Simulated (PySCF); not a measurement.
O4Ru, triplet, at a GFN2-xTB geometry (such geometries of metal compounds can be far from the true shape) (the multiplicity is a formal guess) (core potentials on Ru). Base run: DF-PBE/def2-TZVP (PySCF).

The PySCF input:
```python
from pyscf import gto, scf, dft

mol = gto.M(
    atom='''
Ru    0.01430486   -0.02340224   -0.12950598
O     1.17675629    0.70822560   -0.92296003
O     0.49309506   -0.54979544    1.45089418
O    -0.98119096   -1.02816347   -0.84754838
O    -0.76733713    0.99844565    1.03189713
''',
    basis='def2-tzvp',
    ecp={'Ru': 'def2-tzvp'},
    spin=2,
    verbose=5,
)

mf = dft.UKS(mol)
mf.xc = 'pbe'
mf = mf.density_fit(auxbasis='def2-universal-jkfit')
mf.kernel()
```

The base run was repeated with changes; each row names its change, and settings that it needs were set with it.

```tsv
change	ΔE vs base (eV)	<S^2>	SCF cycles	outcome
base	0.00	2.008	15	converged
charge = 1; multiplicity = 2	10.61	0.834	16	converged
charge = -1; multiplicity = 2; reference = restricted open-shell	-2.62	0.750	18	converged
charge = 0; multiplicity = 5; reference = restricted open-shell	-	-	50	not converged
charge = 1; multiplicity = 4	11.72	3.763	16	converged
charge = 2; multiplicity = 3	29.63	2.110	16	converged
charge = 0; multiplicity = 1	-	-	23	not converged
charge = 1; multiplicity = 4; reference = restricted open-shell	-	-	42	not converged
charge = -1; multiplicity = 2	-2.63	0.752	16	converged
charge = 0; multiplicity = 7; reference = restricted open-shell	-	-	50	not converged
charge = 1; multiplicity = 2; reference = restricted open-shell	-	-	50	not converged
charge = 0; multiplicity = 7	-	-	18	not converged
reference = restricted open-shell	0.07	2.000	14	converged
charge = 0; multiplicity = 5	2.96	6.012	15	converged
```

Open shells are given as the SCF converged; they aren't shown to be the lowest states, and a large step between rows can be another state.

All states are at the same geometry, so the differences are vertical. Another spin state of an ion may lie lower. Anions depend strongly on diffuse functions, and one that lies above the neutral species isn't bound at this level. A row whose <S^2> is well above S(S+1) is a mixture of spin states.
